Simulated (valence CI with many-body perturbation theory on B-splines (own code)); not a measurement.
## Questions on Rn LXXXI

Level of theory: valence CI with perturbative core correlation (CI+MBPT): four valence electrons over a frozen Dirac-Fock core [He], radial functions for each j: 9 s, 9 p, 8 d, 6 f, 3 g, 1 h, with the one-electron correlation potential Σ1 (screened to all orders), the two-electron term Σ2, the three-electron term Σ3, Breit, model QED; selected single and double excitations, second order for the rest, scaled by the run's own slope (own B-spline code, finite nucleus).

No measured spectrum was set against this ion. As an estimate, large intervals hold to a few tenths of a per cent, small ones and those within an open d or f shell to about a per cent.

Levels are named by their leading jj configuration (3d3/2^4 stands for four electrons in 3d with j = 3/2), which in mixed levels can hold well under half, so a name can repeat and another be missing.

Rates and lifetimes use the calculated energies. Strong lines usually hold to 10 to 20 %, long lifetimes can be off by a factor of two.

Q: What is the ground level?

A: (2s^2 2p1/2^2) J=0, composition 68 % 2s²2p² ³P + 32 % 2s²2p² ¹S.

Q: How well does LS coupling describe the low levels?

A: Among the lowest 20 levels the leading LS term, summed over configurations, holds 67 % on average. For single configurations the figures are 67 % in LS and 100 % in jj coupling. Terms mix most in the J = 1 level at 3369 eV, where the leading one holds 32 %.

Q: Among levels below 16665 eV, which E1 lines absorb most strongly from the ground level?

A: to (2s^2 2p1/2 3d3/2) J=1 at 0.07724 nm, f = 1.03; to (2s 2p1/2^2 2p3/2) J=1 at 0.3680 nm, f = 0.353; to (2s 2p1/2^2 3p1/2) J=1 at 0.08029 nm, f = 0.296.

Q: What are the static dipole polarisabilities of the lowest levels?

A: (2s^2 2p1/2^2) J=0 2.97e-05 bohr³, of which the core gives 1.04e-07.

Q: Name the longest-lived excited levels whose lifetime is computed, and their main decay.

A: (2s^2 2p1/2 2p3/2) J=2 at 2888 eV lives 698 ps, mostly by E2 to (2s^2 2p1/2^2) J=0; (2s 2p1/2^2 2p3/2) J=2 at 3261 eV lives 20.0 ps, mostly by E1 to (2s^2 2p1/2 2p3/2) J=1; (2s^2 2p1/2 2p3/2) J=1 at 2870 eV lives 7.18 ps, mostly by M1 to (2s^2 2p1/2^2) J=0.

Q: Where does the other parity begin?

A: At (2s 2p1/2^2 2p3/2) J=2, 3261 eV.

Q: What is the ionisation energy?

A: 26315 eV; NIST lists 26310 ± 150 eV (theoretical).

The run behind this took 19 s of wall time on one thread of AMD EPYC 7R43 (Zen 3). The host was shared, so the time is rough.
